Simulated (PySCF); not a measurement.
## Electron correlation in Po⁺ (polonium, charge +1)

[Xe] 4f14 5d10 6s2 6p2 6d1, one real determinant (an excited configuration). Computed with PySCF 2.14 in x2c-TZVPPall with one added diffuse shell each of s, p, d, f type (12s8p7d4f, 99 functions), with scalar relativity by spin-free X2C-1e. Frozen: [Xe] 4f14 5d10; 5 electrons correlated.

MP2 pair energies summed by pair of shells (mhartree):

```csv
pair,energy,share (%)
6s-6p,-23.01,43.6
6s-6s,-10.94,20.8
6s-6d,-9.10,17.3
6p-6d,-5.90,11.2
6p-6p,-3.76,7.1
```

Total MP2 correlation energy: -52.71 mhartree.

Same-spin part -14.55 and opposite-spin part -38.16 mhartree; SCS-MP2 scales them by 1/3 and 6/5 to -50.64 mhartree.

The reference is one real determinant that mixes LS terms of this configuration.

Spin-orbit coupling is strong in this species, so the high-spin LS determinant is a model state.
